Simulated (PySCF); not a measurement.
Here is a job for PySCF.
```python
from pyscf import gto, scf, dft, tdscf

mol = gto.M(
    atom='''
O     0.16584732    1.59010597    0.63166938
Si   -0.23175446    0.22009074   -0.09459221
F    -0.34741093    0.42173314   -1.67205214
F    -1.72802749   -0.20172917    0.25988051
S     1.19009983   -1.23445915    0.45210312
H    -0.34499026    2.39025985    0.52483074
H     1.90012275   -0.42106731    1.22199981
''',
    basis='6-31g',
    verbose=4,
)

mf = dft.RKS(mol)
mf.xc = 'b3lyp'
mf.kernel()
td = mf.TDA()
td.nstates = 5
td.kernel()
td.analyze()
```

**Question.** What HOMO energy does B3LYP/6-31G, TDA (PySCF) give?

**Answer.** -8.16 eV

**Question.** Estimate the excitation energies found that B3LYP/6-31G, TDA returns for this input.

**Answer.** 6.61, 7.08, 8.46, 8.55, 8.74 eV

**Question.** Roughly what does it cost on one core?

**Answer.** roughly 25 core-seconds.
